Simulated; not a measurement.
Reactions of CH4BClSe (`CB(Cl)[SeH]`).

Program: an electronic-structure code. Geometries: PBE0-D4/def2-TZVP. ΔE: electronic, gas phase. CCSD(T)/CBS is the MP2 limit (def2-TZVPP, def2-QZVPP) plus CCSD(T) − MP2 in def2-TZVPP, frozen cores. This one scheme is used for every species. For Se outer-core shells are correlated without core-valence functions, which leaves a few kJ/mol of doubt a bond. Scalar relativity is left out up to krypton. Each species was taken in one conformer, which may not be the lowest.

```
                                                                reaction  CCSD(T)/CBS(def2) (kcal/mol)
   `CB(Cl)[SeH]` + `[CH3][AlH][SiH3]` → `[CH3][AlH][SiH2][SeH]` + `CBCl`                             ?
         `CB(Cl)[SeH]` + `N[SiH2][SiH3]` → `N[SiH2][SiH2][SeH]` + `CBCl`                           1.6
     `CB(Cl)[SeH]` + `[OH][AlH][SiH3]` → `[OH][AlH][SiH2][SeH]` + `CBCl`                           2.3
`CB(Cl)[SeH]` + `[CH2]1[AlH][Zn]1` → `[CH3][Al]1[CH2][Zn]1` + `ClB[SeH]`                             ?
               `CB(Cl)[SeH]` + `OC(O)[SeH]` → `COC(O)[SeH]` + `ClB[SeH]`                             ?
                             `CB(Cl)[SeH]` + `CSC` → `CSC[SeH]` + `CBCl`                          27.7
                  `CB(Cl)[SeH]` + `C[SiH2]F` → `C[SiH](F)[SeH]` + `CBCl`                           0.9
                              `CB(Cl)[SeH]` + `C=C` → `C=CB(C)Cl` + H₂Se                          12.2
                       `CB(Cl)[SeH]` + `C=CCO` → `C=C([SeH])CO` + `CBCl`                          26.9
```

Task: Fill in the missing values. (Estimate.)

Result: Computed: `CB(Cl)[SeH]` + `[CH3][AlH][SiH3]` → `[CH3][AlH][SiH2][SeH]` + `CBCl`: +2.4 kcal/mol; `CB(Cl)[SeH]` + `[CH2]1[AlH][Zn]1` → `[CH3][Al]1[CH2][Zn]1` + `ClB[SeH]`: +0.8 kcal/mol; `CB(Cl)[SeH]` + `OC(O)[SeH]` → `COC(O)[SeH]` + `ClB[SeH]`: +22.0 kcal/mol.

Largest T1 diagnostic: 0.020, for `[CH2]1[AlH][Zn]1`.

Wall-clock times of runs on species here (3 to 11 atoms): PBE0-D4/def2-TZVPP single point (22 runs), 0.5 to 7.5 s each; MP2/def2-QZVPP single point (17 runs), 9 to 45 s each; PBE0-D4/def2-TZVP relaxation (22 runs), 2.9 s to 3.3 min each; PBE0-D4/def2-TZVP vibrational analysis (19 runs), 4.5 s to 3.4 min each. They ran on 2 to 4 threads of various AMD EPYC, Arm Neoverse and Intel Xeon processors (where recorded). Some hosts were shared, so the times are rough. The program was a development build.
